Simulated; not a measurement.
Reaction (substitution at a C–N bond): `C[N](C)[InH][F]` + `[NH2][Cd][SH]` → `C[S][Cd][NH2]` + `C[NH][InH][F]`

Gas-phase electronic energies from the program, PBE0-D4/def2-TZVP geometries. CCSD(T)/CBS is the MP2 limit (def2-TZVPP, def2-QZVPP) plus CCSD(T) − MP2 in def2-TZVPP, frozen cores. Functionals use def2-TZVPP. HSE06 is defined as in plane-wave codes. def2 core potentials past Kr. For Cd, In outer-core shells are correlated without core-valence functions, which leaves a few kJ/mol of doubt a bond. Each species was taken in one conformer, which may not be the lowest.

(1) Is it downhill or uphill in electronic energy at CCSD(T)/CBS, and by how much? (Best estimate.)

(2) What do these levels give: PBE-D4, PBE0-D4, HSE06-D4, BHLYP-D4, CCSD(T)/def2-SVP, HF/def2-QZVPP? (Estimate.)

(3) What do rigid-rotor, harmonic-oscillator terms from PBE0-D4/def2-TZVP frequencies (298.15 K, 1 bar) make of the CCSD(T)/CBS value? (Estimate.)

Largest T1 diagnostic among the species: 0.016.

Answers

(1) The calculation gave: Nearly level: ΔE = +0.1 kcal/mol.

(2) The calculation gave: PBE-D4 -0.4, PBE0-D4 -0.3, HSE06-D4 -0.3, BHLYP-D4 0.1, CCSD(T)/def2-SVP 4.2, HF/def2-QZVPP -0.3 kcal/mol.

(3) The calculation gave: ΔZPE = +1.4 kcal/mol, ΔH = +1.6 kcal/mol, ΔS = 16 J/(mol·K), ΔG = +0.5 kcal/mol.

Leaving LDA and LC-ωPBE aside and taking each functional with its dispersion term where it has one, the values, not all of them listed here, spread over 1.1 kcal/mol, from revPBE-D4 to B97M-V. LDA lies +2.6 kcal/mol from PBE without D4. From BLYP to BHLYP (50 % exact exchange), in def2-TZVPP and without D4, ΔE moves by +0.8 kcal/mol.

Wall times of runs on species here (6 to 12 atoms): revPBE-D4/def2-TZVPP single point (4 runs), 0.9 to 2.1 s each; BHLYP-D4/def2-TZVPP single point (4 runs), 1.2 to 2.8 s each; B97M-V/def2-TZVPP single point (4 runs), 4.3 to 9.5 s each; CCSD(T)/def2-TZVPP single point (4 runs), 41 s to 4.1 min each. They ran on 4 threads of various Arm Neoverse and Intel Xeon processors (where recorded). Some hosts were shared, and the program was a development build.
